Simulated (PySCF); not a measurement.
PySCF job for GeOF2, SMILES [O]=[Ge]([F])[F], PBE/def2-TZVPD. Geometry optimised at B3LYP-D3(BJ)/def2-SVP.

```python
import numpy as np
from pyscf import gto, scf, dft, lo
from pyscf.data import radii
from pyscf.prop.polarizability import rks as pol

mol = gto.M(
    atom='''
    Ge   -0.00000000   -0.00000000    0.11326867
    O     0.00000000   -0.00000001    1.74095971
    F     0.00000000    1.32948815   -0.97512639
    F     0.00000000   -1.32948814   -0.97512641
    ''',
    basis='def2-TZVPD',
    charge=0,
    spin=0,
    symmetry=True,
    max_memory=1600,
    verbose=4,
)
mf = dft.RKS(mol, xc='pbe').density_fit(auxbasis='def2-universal-jkfit')
mf.grids.level = 3
mf.conv_tol = 1e-10
mf.max_cycle = 100
mf.kernel()
mf.analyze()

# [left out here: the lines that compute and print the populations, bond orders and multipoles]
```

Program output:

```
PySCF version 2.14.0

[INPUT] verbose = 4
[INPUT] num. atoms = 4
[INPUT] num. electrons = 58
[INPUT] charge = 0
[INPUT] spin (= nelec alpha-beta = 2S) = 0
[INPUT] symmetry True subgroup None
[INPUT] Mole.unit = angstrom
[INPUT] Symbol           X                Y                Z      unit          X                Y                Z       unit  Magmom
[INPUT]  1 Ge     0.000000000000   0.000000000000   0.113268670000 AA    0.000000000000   0.000000000000   0.214046764794 Bohr   0.0
[INPUT]  2 O      0.000000000000  -0.000000010000   1.740959710000 AA    0.000000000000  -0.000000018897   3.289937045802 Bohr   0.0
[INPUT]  3 F      0.000000000000   1.329488150000  -0.975126390000 AA    0.000000000000   2.512368489355  -1.842721813936 Bohr   0.0
[INPUT]  4 F      0.000000000000  -1.329488140000  -0.975126410000 AA    0.000000000000  -2.512368470457  -1.842721851730 Bohr   0.0

nuclear repulsion = 301.94752529125
point group symmetry = C2v
symmetry origin: [ 0.00000000e+00  3.25814839e-10 -2.60651877e-09]
symmetry axis x: [1. 0. 0.]
symmetry axis y: [ 0.00000000e+00  1.00000000e+00 -1.23213798e-09]
symmetry axis z: [0.00000000e+00 1.23213798e-09 1.00000000e+00]
num. orbitals of irrep A1 = 69
num. orbitals of irrep A2 = 23
num. orbitals of irrep B1 = 34
num. orbitals of irrep B2 = 48
number of shells = 60
number of NR pGTOs = 271
number of NR cGTOs = 174
basis = def2-TZVPD
ecp = {}


[settings echo left out]
init E= -2351.19647787543
HOMO (B2) = -0.400352762226056  LUMO (A1) = -0.151344918646359  gap/eV = 6.77585
cycle= 1 E= -2351.08072049488  delta_E= 0.116  |g|= 1.66  |ddm|= 1.99
HOMO (B2) = -0.112356430937837  LUMO (A1) = -0.0571379657724691  gap/eV = 1.50257
cycle= 2 E= -2345.9964800248  delta_E= 5.08  |g|= 4.31  |ddm|= 4.62
HOMO (B2) = -0.265819446252337  LUMO (A1) = -0.138299835702732  gap/eV = 3.46999
cycle= 3 E= -2350.9174297618  delta_E= -4.92  |g|= 1.74  |ddm|= 4.19
HOMO (B2) = -0.315433646149415  LUMO (A1) = -0.145060629970409  gap/eV = 4.63609
cycle= 4 E= -2351.49530897121  delta_E= -0.578  |g|= 0.221  |ddm|= 0.923
HOMO (B2) = -0.27520996247366  LUMO (A1) = -0.154353367818373  gap/eV = 3.28868
cycle= 5 E= -2351.49947535084  delta_E= -0.00417  |g|= 0.241  |ddm|= 0.418
HOMO (B2) = -0.28461304962218  LUMO (A1) = -0.156216540483868  gap/eV = 3.49385
cycle= 6 E= -2351.51004667997  delta_E= -0.0106  |g|= 0.0605  |ddm|= 0.143
HOMO (B2) = -0.284502302333578  LUMO (A1) = -0.153586817455874  gap/eV = 3.56239
cycle= 7 E= -2351.51060970813  delta_E= -0.000563  |g|= 0.034  |ddm|= 0.0306
HOMO (B2) = -0.287293841533959  LUMO (A1) = -0.154655994537279  gap/eV = 3.60926
cycle= 8 E= -2351.51082800038  delta_E= -0.000218  |g|= 0.0125  |ddm|= 0.0147
HOMO (B2) = -0.287558767037382  LUMO (A1) = -0.154232891757445  gap/eV = 3.62798
cycle= 9 E= -2351.5108600705  delta_E= -3.21e-05  |g|= 0.00214  |ddm|= 0.00858
HOMO (B2) = -0.287719899427707  LUMO (A1) = -0.154257539071089  gap/eV = 3.63170
cycle= 10 E= -2351.51086103036  delta_E= -9.6e-07  |g|= 0.000233  |ddm|= 0.00137
HOMO (B2) = -0.287733659206616  LUMO (A1) = -0.154265582475375  gap/eV = 3.63185
cycle= 11 E= -2351.51086103848  delta_E= -8.13e-09  |g|= 4.03e-05  |ddm|= 0.000164
HOMO (B2) = -0.287733483811841  LUMO (A1) = -0.154266170091717  gap/eV = 3.63183
cycle= 12 E= -2351.51086103881  delta_E= -3.29e-10  |g|= 7.71e-06  |ddm|= 3.41e-05
HOMO (B2) = -0.287733347127926  LUMO (A1) = -0.154266271941687  gap/eV = 3.63182
cycle= 13 E= -2351.51086103882  delta_E= -4.55e-12  |g|= 1.48e-06  |ddm|= 3.23e-06
HOMO (B2) = -0.287732706208011  LUMO (A1) = -0.154266171114308  gap/eV = 3.63181
Extra cycle  E= -2351.5108610388  delta_E= 1.27e-11  |g|= 6.71e-06  |ddm|= 5.25e-06
converged SCF energy = -2351.5108610388
**** SCF Summaries ****
Total Energy =                       -2351.510861038804705
Nuclear Repulsion Energy =             301.947525291250145
One-electron Energy =                -3876.813183872724949
Two-electron Energy =                 1223.354797542669758
Two-electron Coulomb Energy =         1331.342721123218098
DFT Exchange-Correlation Energy =     -107.987923580548426
HOMO-LUMO gap [eV] =                     3.631809407186629
Wave-function symmetry = A1
occupancy for each irrep:     A1   A2   B1   B2
                              14    2    5    8
**** MO energy ****
MO #1 (A1 #1), energy= -397.16424528914 occ= 2
MO #2 (A1 #2), energy= -49.2651499726398 occ= 2
MO #3 (B1 #1), energy= -43.8818975070158 occ= 2
MO #4 (B2 #1), energy= -43.8779639282719 occ= 2
MO #5 (A1 #3), energy= -43.8759846911702 occ= 2
MO #6 (B2 #2), energy= -24.2988454048583 occ= 2
MO #7 (A1 #4), energy= -24.2988408967231 occ= 2
MO #8 (A1 #5), energy= -18.780559903038 occ= 2
MO #9 (A1 #6), energy= -6.07681069007234 occ= 2
MO #10 (B1 #2), energy= -4.29931803517531 occ= 2
MO #11 (B2 #3), energy= -4.29098756219494 occ= 2
MO #12 (A1 #7), energy= -4.28605321039473 occ= 2
MO #13 (B2 #4), energy= -1.21592966152201 occ= 2
MO #14 (A1 #8), energy= -1.214434826981 occ= 2
[...]
MO #158 (A1 #63), energy= 6.83387892889417 occ= 0
MO #159 (B2 #43), energy= 6.86650506273821 occ= 0
MO #160 (B2 #44), energy= 6.92260849979147 occ= 0
MO #161 (A1 #64), energy= 7.05478614649463 occ= 0
MO #162 (A2 #22), energy= 8.25748351903225 occ= 0
MO #163 (B1 #33), energy= 8.26242231448786 occ= 0
MO #164 (B2 #45), energy= 8.27171563223084 occ= 0
MO #165 (A1 #65), energy= 8.27876689249256 occ= 0
MO #166 (B1 #34), energy= 8.33134748112943 occ= 0
MO #167 (A2 #23), energy= 8.38327505256925 occ= 0
MO #168 (B2 #46), energy= 8.4525985098988 occ= 0
MO #169 (A1 #66), energy= 8.46053292819024 occ= 0
MO #170 (A1 #67), energy= 8.78184918745148 occ= 0
MO #171 (B2 #47), energy= 8.78536505327287 occ= 0
MO #172 (A1 #68), energy= 43.2828290233858 occ= 0
MO #173 (A1 #69), energy= 56.5521347352836 occ= 0
MO #174 (B2 #48), energy= 56.6222878610797 occ= 0
 ** Mulliken pop on meta-lowdin orthogonal AOs  **
 ** Mulliken pop  **
pop of  0 Ge 1s           1.99998
pop of  0 Ge 2s           1.99964
pop of  0 Ge 3s           1.99877
pop of  0 Ge 4s           0.90766
pop of  0 Ge 5s           0.01082
pop of  0 Ge 6s           0.00110
pop of  0 Ge 7s           0.00116
pop of  0 Ge 2px          1.99995
pop of  0 Ge 2py          1.99995
pop of  0 Ge 2pz          1.99995
pop of  0 Ge 3px          1.99977
pop of  0 Ge 3py          1.99974
pop of  0 Ge 3pz          1.99975
pop of  0 Ge 4px          0.51550
pop of  0 Ge 4py          0.48059
pop of  0 Ge 4pz          0.48244
pop of  0 Ge 5px          0.00683
pop of  0 Ge 5py          0.01300
pop of  0 Ge 5pz          0.01791
pop of  0 Ge 6px          0.00023
pop of  0 Ge 6py          0.00018
pop of  0 Ge 6pz          0.00022
pop of  0 Ge 3dxy         1.99950
pop of  0 Ge 3dyz         1.99938
pop of  0 Ge 3dz^2        1.99710
pop of  0 Ge 3dxz         1.99940
pop of  0 Ge 3dx2-y2      1.99890
pop of  0 Ge 4dxy         0.00447
pop of  0 Ge 4dyz         0.01037
pop of  0 Ge 4dz^2        0.00386
pop of  0 Ge 4dxz         0.00918
pop of  0 Ge 4dx2-y2      0.00297
pop of  0 Ge 5dxy         0.00174
pop of  0 Ge 5dyz         0.00163
pop of  0 Ge 5dz^2        0.00091
pop of  0 Ge 5dxz         0.00370
pop of  0 Ge 5dx2-y2      0.00065
pop of  0 Ge 6dxy         0.00019
pop of  0 Ge 6dyz         0.00086
pop of  0 Ge 6dz^2        0.00058
pop of  0 Ge 6dxz         0.00028
pop of  0 Ge 6dx2-y2      0.00024
pop of  0 Ge 7dxy         0.00009
pop of  0 Ge 7dyz         0.00012
pop of  0 Ge 7dz^2        0.00010
pop of  0 Ge 7dxz         0.00005
pop of  0 Ge 7dx2-y2      0.00006
pop of  0 Ge 4f-3         0.00054
pop of  0 Ge 4f-2         0.00158
pop of  0 Ge 4f-1         0.00406
pop of  0 Ge 4f+0         0.00178
pop of  0 Ge 4f+1         0.00137
pop of  0 Ge 4f+2         0.00068
pop of  0 Ge 4f+3         0.00080
pop of  1 O 1s            1.99993
pop of  1 O 2s            1.80870
pop of  1 O 3s            0.00515
pop of  1 O 4s            0.00087
pop of  1 O 5s            0.00036
pop of  1 O 6s            0.00018
pop of  1 O 2px           1.62842
pop of  1 O 2py           1.78742
pop of  1 O 2pz           1.38507
pop of  1 O 3px           0.00209
pop of  1 O 3py           0.00333
pop of  1 O 3pz           0.00065
pop of  1 O 4px           0.00049
pop of  1 O 4py           0.00052
pop of  1 O 4pz           0.00058
pop of  1 O 5px           0.00082
pop of  1 O 5py           0.00075
pop of  1 O 5pz           0.00076
pop of  1 O 3dxy          0.00002
pop of  1 O 3dyz          0.00351
pop of  1 O 3dz^2         0.00672
pop of  1 O 3dxz          0.00363
pop of  1 O 3dx2-y2       0.00002
pop of  1 O 4dxy          0.00005
pop of  1 O 4dyz          0.00047
pop of  1 O 4dz^2         0.00163
pop of  1 O 4dxz          0.00056
pop of  1 O 4dx2-y2       0.00004
pop of  1 O 5dxy          0.00008
pop of  1 O 5dyz          0.00025
pop of  1 O 5dz^2         0.00032
pop of  1 O 5dxz          0.00008
pop of  1 O 5dx2-y2       0.00007
pop of  1 O 4f-3          0.00000
pop of  1 O 4f-2          0.00000
pop of  1 O 4f-1          0.00016
pop of  1 O 4f+0          0.00033
pop of  1 O 4f+1          0.00015
pop of  1 O 4f+2          0.00000
pop of  1 O 4f+3          0.00000
pop of  2 F 1s            1.99995
pop of  2 F 2s            1.87803
pop of  2 F 3s            0.00349
pop of  2 F 4s            0.00072
pop of  2 F 5s            0.00051
pop of  2 F 6s            0.00029
pop of  2 F 2px           1.90245
pop of  2 F 2py           1.79009
pop of  2 F 2pz           1.83996
pop of  2 F 3px           0.00253
pop of  2 F 3py           0.00101
pop of  2 F 3pz           0.00131
pop of  2 F 4px           0.00063
pop of  2 F 4py           0.00084
pop of  2 F 4pz           0.00080
pop of  2 F 5px           0.00093
pop of  2 F 5py           0.00062
pop of  2 F 5pz           0.00078
pop of  2 F 3dxy          0.00117
pop of  2 F 3dyz          0.00294
pop of  2 F 3dz^2         0.00128
pop of  2 F 3dxz          0.00075
pop of  2 F 3dx2-y2       0.00140
pop of  2 F 4dxy          0.00046
pop of  2 F 4dyz          0.00118
pop of  2 F 4dz^2         0.00043
pop of  2 F 4dxz          0.00026
pop of  2 F 4dx2-y2       0.00057
pop of  2 F 5dxy          0.00017
pop of  2 F 5dyz          0.00040
pop of  2 F 5dz^2         0.00019
pop of  2 F 5dxz          0.00008
pop of  2 F 5dx2-y2       0.00029
pop of  2 F 4f-3          0.00002
pop of  2 F 4f-2          0.00003
pop of  2 F 4f-1          0.00006
pop of  2 F 4f+0          0.00003
pop of  2 F 4f+1          0.00000
pop of  2 F 4f+2          0.00007
pop of  2 F 4f+3          0.00001
pop of  3 F 1s            1.99995
pop of  3 F 2s            1.87803
pop of  3 F 3s            0.00349
pop of  3 F 4s            0.00072
pop of  3 F 5s            0.00051
pop of  3 F 6s            0.00029
pop of  3 F 2px           1.90245
pop of  3 F 2py           1.79009
pop of  3 F 2pz           1.83996
pop of  3 F 3px           0.00253
pop of  3 F 3py           0.00101
pop of  3 F 3pz           0.00131
pop of  3 F 4px           0.00063
pop of  3 F 4py           0.00084
pop of  3 F 4pz           0.00080
pop of  3 F 5px           0.00093
pop of  3 F 5py           0.00062
pop of  3 F 5pz           0.00078
pop of  3 F 3dxy          0.00117
pop of  3 F 3dyz          0.00294
pop of  3 F 3dz^2         0.00128
pop of  3 F 3dxz          0.00075
pop of  3 F 3dx2-y2       0.00140
pop of  3 F 4dxy          0.00046
pop of  3 F 4dyz          0.00118
pop of  3 F 4dz^2         0.00043
pop of  3 F 4dxz          0.00026
pop of  3 F 4dx2-y2       0.00057
pop of  3 F 5dxy          0.00017
pop of  3 F 5dyz          0.00040
pop of  3 F 5dz^2         0.00019
pop of  3 F 5dxz          0.00008
pop of  3 F 5dx2-y2       0.00029
pop of  3 F 4f-3          0.00002
pop of  3 F 4f-2          0.00003
pop of  3 F 4f-1          0.00006
pop of  3 F 4f+0          0.00003
pop of  3 F 4f+1          0.00000
pop of  3 F 4f+2          0.00007
pop of  3 F 4f+3          0.00001
 [note: PySCF takes these on meta-Lowdin orbitals]
 ** Mulliken atomic charges  **
charge of    0Ge =      1.51772
charge of    1O =     -0.64421
charge of    2F =     -0.43675
charge of    3F =     -0.43675
Dipole moment(X, Y, Z, Debye):  0.00000,  0.00000, -1.33972
Mulliken charges [ 0.9381 -0.4332 -0.2525 -0.2525] spin [0. 0. 0. 0.]
lowdin charges [ 0.8291 -0.3831 -0.223  -0.223 ] spin [0. 0. 0. 0.]
meta_lowdin charges [ 1.5177 -0.6442 -0.4368 -0.4368] spin [0. 0. 0. 0.]
IAO charges [ 1.5577 -0.6623 -0.4477 -0.4477] spin [0. 0. 0. 0.]
bond order Ge1-O2: Mayer 1.876, Wiberg (Lowdin) 2.405
bond order Ge1-F3: Mayer 0.941, Wiberg (Lowdin) 1.581
bond order O2-F3: Mayer 0.073, Wiberg (Lowdin) 0.297
bond order Ge1-F4: Mayer 0.941, Wiberg (Lowdin) 1.581
bond order O2-F4: Mayer 0.073, Wiberg (Lowdin) 0.297
bond order F3-F4: Mayer 0.016, Wiberg (Lowdin) 0.250
dipole / D [ 0.      0.     -1.3397] traceless quadrupole (Buckingham) / D A [[ 7.9639  0.      0.    ]
 [ 0.     -0.4931  0.    ]
 [ 0.      0.     -7.4708]]
ESP charges [ 1.0428 -0.517  -0.2629 -0.2629]
Isotropic polarizability 33.8030589079
Polarizability anisotropy 12.4842767116
```

Self-consistency was reached.

Cost: roughly 27 core-seconds.
